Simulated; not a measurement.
`CS[SiH](F)Cl` + NH₃ → `CS[SiH](N)F` + HCl  (ligand exchange at the Si–Cl bond)

Computed with an electronic-structure code on PBE0-D4/def2-TZVP structures; ΔE is electronic, products minus reactants. CCSD(T)/CBS adds triple-zeta CCSD(T) − MP2 to the extrapolated MP2 energy (def2 sets, frozen cores). This one scheme is used for every species. DFT in def2-TZVPP. Each species was taken in one conformer, which may not be the lowest.

| level | ΔE (kJ/mol) |
| --- | --- |
| B2PLYP | 32.1 |
| MP2/CBS(def2) | 37.0 |

Question: What does CCSD(T)/CBS give? (Best estimate.)

Answer: Computed: +33.2 kJ/mol. The listed levels differ from it by -1.1, 3.8 kJ/mol.

Largest T1 diagnostic among the species: 0.011.

CCSD(T)/CBS has its own doubt, a few kJ/mol and more with outer-core shells, so smaller differences from it don't rank the levels.

Wall-clock times of runs on species here: CCSD(T)/def2-TZVPP single point (4 runs), 0.25 s to 3.3 min each. They ran on 2 to 4 threads of AMD EPYC 7R13 or Arm Neoverse V1 (where recorded). Some shared hosts; development build.
